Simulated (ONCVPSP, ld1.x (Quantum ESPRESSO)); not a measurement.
**Pseudopotentials across the periodic table**

Generated with ld1.x 7.5 (TM, RRKJ, ultrasoft, PAW), atompaw 4.2 or ONCVPSP 4.0.1. The cutoff is in Ry: for ld1.x and atompaw files where the sum of valence levels is converged to 10 mRy in a Bessel basis, for ONCV files where the hardest occupied wave has 1 mHa per electron of residual kinetic energy. The error is the largest all-electron minus pseudo excitation energy over each file’s own four to seven test configurations (ionisations up to +4, promotions, holes and added fractions of an electron), all of which were solved. The labels leave out finer settings (local radius, basis sizes, second energies), which also bear on the numbers. Spin-polarised tests are not counted. The rows are a selection from randomly drawn settings: files with unsolved tests, undetermined cutoffs or missed reference levels are left out.

A true bound ghost makes a file unfit for plane-wave use even where its test errors are small: the radial tests pick states by their node count and pass the ghost by.

```tsv
element	potential	cutoff (Ry)	largest error (meV)	bound ghosts
O	ONCV, PBE, non-relativistic, rc 0.75/1.25 (sp), local smoothed, core correction no, reference 2s2 2p4, qcut 10.9/11, projectors 2/2	89	+291	none
Sb	ONCV, PBEsol, scalar-relativistic, rc 1.50/1.60/1.05 (spd), local smoothed, core correction yes, reference 4s2 4p6 4d10 5s1.5 5p3.5, qcut 9.6/8.7/9.3, projectors 3/2/3	98	-5.3	none
Pb	ONCV, PBE, scalar-relativistic, rc 1.40/1.50/1.10 (spd), local smoothed, core correction yes, reference 5s2 5p6 5d10 6s2 6p2, qcut 7/8.6/9.1, projectors 2/2/2	50	-574	none
Pb	ONCV, LDA (Perdew-Wang 92), scalar-relativistic, rc 1.50/1.80/1.90 (spd), local smoothed, core correction yes, reference 5s2 5p6 5d10 6s1 6p3, qcut 6.4/9.2/8.8, projectors 2/2/2	83	-580	none
Bi	TM semilocal, PBE, scalar-relativistic, rc 1.85/1.86/1.70 (spd), local p, core correction no, reference 5d10 6s2 6p1	60	+31	none
Bi	ONCV, PBEsol, scalar-relativistic, rc 1.80/2.10/1.20 (spd), local smoothed, core correction no, reference 5d10 6s2 6p3, qcut 3/4.3/9.4, projectors 2/2/1	55	-111	s, p
Fr	ONCV, revPBE, scalar-relativistic, rc 3.20/4.00/3.20 (spd), local d, core correction yes, reference 6s2 6p6 7s0.75 7p0.25, qcut 4.5/4.2/3.2, projectors 2/2/0	10	-0.9	none
Es	ONCV, PBE, scalar-relativistic, rc 1.80/2.50/2.35/1.25 (spdf), local smoothed, core correction yes, reference 5f11 6s2 6p6 7s1 7p1, qcut 5.9/5.8/4/15.3, projectors 2/3/2/1	157	-12	s, p
```

Question: Fill in the row for Sm: ONCV, PBE, fully relativistic, rc 1.65/1.80/2.60 (spd), local smoothed, core correction no, reference 5s2 5p6 5d1, qcut 4.5/3.7/6.6, projectors 2/2/3.

Answer: cutoff 76 Ry, largest error +32 meV, bound ghosts: none.

Question: Fill in the row for Gd: ONCV, PBE, scalar-relativistic, rc 2.60/2.35/3.20/1.50 (spdf), local smoothed, core correction yes, reference 4f7 5s2 5p6 5d1 6s1.5, qcut 5.7/7.4/5.4/13.4, projectors 3/2/2/2.

Answer: cutoff 136 Ry, largest error -41 meV, bound ghosts: none.

Run times: 10 timed runs behind this took 3 to 11 s of wall time each (median 6.4 s), on one thread (processor not recorded).
